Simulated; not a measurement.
Cost and result for the atomization energy of C3H8OSi, SMILES `C=C(C)O[SiH3]` (13 atoms, 12 bonds).

```
atom   x (Å)   y (Å)   z (Å)
  C1   2.060   0.006   0.486
  C2   0.756  -0.056   0.243
  C3  -0.201  -0.933   0.976
  O4   0.224   0.725  -0.739
 Si5  -1.328   0.874  -1.276
  H6   2.498  -0.606   1.261
  H7   2.701   0.666  -0.085
  H8   0.315  -1.515   1.738
  H9  -0.979  -0.339   1.466
 H10  -0.698  -1.628   0.291
 H11  -1.850  -0.416  -1.799
 H12  -1.263   1.874  -2.363
 H13  -2.235   1.348  -0.198
```

The species carries charge 0 and has multiplicity 1. All single points use the PBE0-D4/def2-TZVP geometry. It is one conformer, not always the lowest. Program: an electronic-structure code. All runs use 4 threads of an Intel Xeon Platinum 8488C on a shared host. Times are those of one run each, without the atoms' runs, and a repeat can differ threefold. Electronic energies, without spin–orbit coupling; frozen cores. CCSD(T)/CBS adds CCSD(T) − MP2 in def2-TZVPP to the MP2 limit, and its time is that of the two runs behind it. T1 = 0.012. HSE06 is the plane-wave form, built on full-range PBE exchange.

CCSD(T)/CBS is a level of theory with its own doubt, some kJ/mol a heavy atom from the limit and from the frozen cores, so smaller differences don't rank the functionals.

```tsv
level	functions	wall time
LDA (SPW92)/def2-TZVPP	278	1.7 s
BLYP-D4/def2-TZVPP	278	2.6 s
BHLYP-D4/def2-TZVPP	278	3.1 s
HSE06-D4/def2-TZVPP	278	3.5 s
r2SCAN-D4/def2-TZVPP (with forces)	278	4.8 s
CCSD(T)/def2-SVP	114	5.5 s
PBE-QIDH/def2-TZVPP	278	6 s
ωB97X-V/def2-TZVPP	278	7 s
B97M-V/def2-TZVPP	278	7.5 s
ωB97M-V/def2-TZVPP (with forces)	278	11 s
MP2/def2-QZVPP	538	23 s
CCSD(T)/def2-TZVPP	278	2.1 min
CCSD(T)/CBS(def2)	–	2.5 min
```

(1) What atomization energy does each give, and how far from CCSD(T)/CBS? (Best estimate.)

Results:

(1) The program gave:
| level | atomization (kJ/mol) | difference from CCSD(T)/CBS | per bond |
| --- | --- | --- | --- |
| LDA (SPW92)/def2-TZVPP | 5677.9 | 676.8 | 56.4 |
| BLYP-D4/def2-TZVPP | 4988.9 | -12.2 | -1.0 |
| BHLYP-D4/def2-TZVPP | 4880.7 | -120.4 | -10.0 |
| HSE06-D4/def2-TZVPP | 5004.1 | 3.0 | 0.3 |
| r2SCAN-D4/def2-TZVPP (with forces) | 5010.3 | 9.2 | 0.8 |
| CCSD(T)/def2-SVP | 4752.1 | -249.0 | -20.7 |
| PBE-QIDH/def2-TZVPP | 4967.9 | -33.2 | -2.8 |
| ωB97X-V/def2-TZVPP | 5010.1 | 9.0 | 0.7 |
| B97M-V/def2-TZVPP | 5010.7 | 9.6 | 0.8 |
| ωB97M-V/def2-TZVPP (with forces) | 5012.1 | 11.0 | 0.9 |
| MP2/def2-QZVPP | 5012.3 | 11.2 | 0.9 |
| CCSD(T)/def2-TZVPP | 4881.7 | -119.4 | -10.0 |
| CCSD(T)/CBS(def2) | 5001.1 | 0.0 | 0.0 |

From BLYP to BHLYP (50 % exact exchange), in def2-TZVPP and without D4, the atomization energy moves by −80.9 kJ/mol: exact exchange takes away binding that semilocal exchange gives to molecules. Leaving LDA and LC-ωPBE aside and taking each functional with its dispersion term where it has one, the values, not all of them listed here, spread over 193.2 kJ/mol, from BHLYP-D4 to PBE-D4. LDA lies +629.9 kJ/mol from PBE without D4, its usual overbinding. At CCSD(T), def2-SVP lies −249.0 kJ/mol from the extrapolated value and def2-TZVPP −119.4 kJ/mol: correlation converges slowly with the basis, and small sets miss more of it in the bonded molecule than in its fragments.
